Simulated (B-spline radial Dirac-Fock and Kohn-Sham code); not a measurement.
**How the binding energies of Am⁴⁶⁺ add up**

System: Am⁴⁶⁺, configuration [Kr] 4d10 4f3; nuclear rms radius 5.9048 fm (A = 243).

These are calculated numbers from a radial finite-basis atomic code; the model is relaxed Dirac-Fock hole states (ΔSCF) with Breit and QED corrections and a finite nucleus. The model has no electron correlation. Energies are counted from the vacuum level.

All terms are in eV, carry their sign (relaxation lowers the binding energy) and add up to the binding energy; ⟨r⟩ is the mean radius of the orbital in the initial state.

```tsv
subshell	−ε (Koopmans)	relaxation	Gaunt	retardation	QED	binding energy	⟨r⟩ (bohr)
1s	127975.9	-78.78	-595.68	57.90	-287.55	127071.8	0.013
2s	26063.1	-36.32	-75.11	6.03	-48.62	25909.1	0.054
2p1/2	25207.6	-42.24	-125.48	11.82	-4.61	25047.1	0.043
2p3/2	20708.0	-35.69	-78.84	19.02	-6.56	20605.9	0.054
3s	8237.1	-12.43	-16.09	1.35	-11.59	8198.3	0.139
3p1/2	7851.1	-13.76	-26.16	2.04	-1.48	7811.8	0.131
3p3/2	6781.1	-11.26	-16.29	4.05	-1.85	6755.7	0.149
3d3/2	6183.7	-14.06	-11.91	1.14	0.74	6159.6	0.128
3d5/2	5972.0	-13.17	-8.62	1.25	0.22	5951.7	0.134
4s	3500.0	-2.33	-4.90	0.49	-3.51	3489.8	0.290
4p1/2	3322.6	-2.51	-7.70	0.66	-0.43	3312.6	0.286
4p3/2	2996.8	-1.94	-4.72	1.27	-0.57	2990.9	0.315
4d3/2	2717.1	-2.22	-3.25	0.38	0.20	2712.2	0.305
4d5/2	2653.9	-2.01	-2.31	0.43	0.05	2650.1	0.313
4f	2324.0	-2.50	-0.64	0.13	0.17	2321.1	0.289
```

For the deepest level, K (1s), the Breit terms make up -0.423 % of the binding energy, QED -0.226 % and orbital relaxation -0.062 %.

Spin-orbit splittings: 2p 4441.2 eV, 3p 1056.0 eV, 3d 208.0 eV, 4p 321.7 eV, 4d 62.08 eV.

Going to the tabulated ground configuration of the next ion removes an electron from N6,7 (4f), computed at 2321.1 eV. NIST lists 2320 ± 110 eV as the ionisation energy of this species (theoretical), -1.12 eV from the computed value, within the stated uncertainty.
